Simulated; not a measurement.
A geometry optimisation was started from the structure below. TaH4, start shape: square pyramidal with the centre at the apex.

```xyz
5

Ta     0.0000     0.0000     0.7080
H      1.8978     0.0000    -0.1770
H      0.0000     1.8978    -0.1770
H     -1.8978     0.0000    -0.1770
H      0.0000    -1.8978    -0.1770
```
Charge 0, spin multiplicity 2.

Problem. What does the optimisation end at, by PBE-D3(BJ)/def2-TZVP with def2 ECPs, unrestricted as run?

Solution. After 6 energy evaluations the energy has fallen by 42.4 kcal/mol and the intended bonds are there, in a shape that is square pyramidal with the centre at the apex. The end point (C4v): saddle of order 2, 124i, 124i cm⁻¹. The lowest imaginary mode moves mainly H2, H4, H3, H5. The symmetry of the start probably held the run here.
Pushed off the saddle, the structure relaxes by a further 15.5 kcal/mol and now the bonds are those of the previous point, in a shape that is tetrahedral (now against before: sorted bond angles differing by up to 34°). The end point (D2d): minimum.

Final geometry:
Bond lengths (Å): Ta1–H2 1.777, Ta1–H3 1.777, Ta1–H4 1.777, Ta1–H5 1.777; angles (°): H2–Ta1–H3 106.6, H2–Ta1–H4 110.9, H2–Ta1–H5 110.9, H3–Ta1–H4 110.9, H3–Ta1–H5 110.9, H4–Ta1–H5 106.6.

At the end point <S²> = 0.76. Spin–orbit coupling is left out, which matters for heavy atoms. The multiplicity was held at 2; other spin states were not compared, and one may lie lower. Bonds are judged by distance (1.2 times the sum of covalent radii, 1.32 for bridging hydrogen, 1.5 where pieces are held stiffly; atoms across a flat four-ring of two O, N, S or halogen bridges, and doubly bridged s-block atoms, are not joined).
